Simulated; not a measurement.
The numbers below are computed, except where a source is named.
Kinetic energies: the exact non-interacting value of the Kohn-Sham orbitals and orbital-free approximations, in hartree. Species: Rb+ [Kr]; Yb2+ [Xe] 4f14; B+ [He] 2s2; Rf3+ [Rn] 5f14 7s1. Code: a radial shooting solver on a logarithmic mesh with Libxc functionals. Model: non-relativistic Kohn-Sham, r2SCAN, spin-polarised, spherical densities, point nucleus; meta-GGA in the generalised Kohn-Sham scheme. Every spin shell is full or empty, so the densities are truly spherical. Functionals are evaluated on that one density, not self-consistently.

| functional | Rb+ | Yb2+ | B+ | Rf3+ |
|---|---|---|---|---|
| exact | 2938.40 | 13391.4 | 24.2406 | 34334.5 |
| Thomas-Fermi | 2768.0 | 12738 | 21.762 | 32884 |
| von Weizsacker | 1350.2 | 4968.5 | 22.297 | 11128 |
| TF + vW | 4118.2 | 17706 | 44.059 | 44012 |
| TF + vW/9 | 2918.0 | 13290 | 24.239 | 34121 |
| TF + vW/5 | 3038.1 | 13731 | 26.221 | 35110 |
| LC94 | 2940.4 | 13386 | 24.234 | 34351 |
| APBEK | 2942.5 | 13390 | 24.236 | 34356 |
| revAPBEK | 2948.8 | 13410 | 24.432 | 34397 |
| Perdew 92 | 2918.3 | 13291 | 24.244 | 34123 |
| Thakkar | 2924.8 | 13285 | 24.286 | 34048 |
| Pearson | 2908.3 | 13266 | 23.208 | 34077 |
| LKT | 3572.8 | 15630 | 37.128 | 39293 |
| PG1 | 3439.5 | 15138 | 35.352 | 38191 |
| DePristo-Kress | 2937.0 | 13358 | 23.886 | 34270 |
| Ernzerhof | 2927.9 | 13320 | 24.740 | 34183 |

Timing: 4 timed runs behind this took 0.14 to 0.48 s of wall time each, on one thread (processor not recorded).
